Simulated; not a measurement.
Basis sets compared for [closo-3-(CCH)B8H7]2- (C2H8B8²⁻). Total charge -2; singlet. Geometry PBE-D4/def2-SVPD. The program on 4 threads of Arm Neoverse N1 on a shared host; times are rough, and most runs start from earlier orbitals.

```xyz
18

B    -1.487   -0.152   -0.442
B    -0.542   -1.451   -0.165
B     1.037    0.888    0.628
B     0.121    0.496    1.916
B     0.302    0.070   -0.706
B    -1.114   -0.534    1.294
B    -0.766    1.130    0.469
B     0.700   -0.886    0.898
H    -2.492   -0.002   -1.125
H    -0.599   -2.605   -0.571
H     2.033    1.588    0.515
H     0.227    0.824    3.092
C     0.934    0.229   -2.111
C     1.443    0.358   -3.236
H     1.886    0.471   -4.213
H    -1.961   -0.986    2.065
H    -1.288    2.244    0.429
H     1.566   -1.680    1.264
```

A multiply charged anion in the gas phase is held together partly by the finite basis. At PBE-D4/def2-SVPD, PBE-D4/def2-TZVPD, PBE0-D4/def2-SVPD, PBE0-D4/def2-TZVPD the highest occupied level of the charge -2 singlet lies above zero (up to 3.75 eV). The electron is either unbound and held by the finite basis, or the level is raised by self-interaction error.

| level | functions | energy (Eh) | HOMO (eV) | LUMO (eV) | wall time |
| --- | --- | --- | --- | --- | --- |
| PBE-D4/def2-SVPD | 264 | -279.2369 | 3.75 | 6.15 | 10 s |
| PBE0-D4/def2-SVPD | 264 | -279.2946 | 2.84 | 6.64 | 13 s |

**Question.** Estimate the rows for PBE-D4/def2-TZVPD, PBE0-D4/def2-TZVPD.

**Answer.** 
```tsv
level	functions	energy (Eh)	HOMO (eV)	LUMO (eV)	wall time
PBE-D4/def2-TZVPD	442	-279.5086	3.70	5.26	18 s
PBE0-D4/def2-TZVPD	442	-279.5639	2.81	5.63	30 s
```
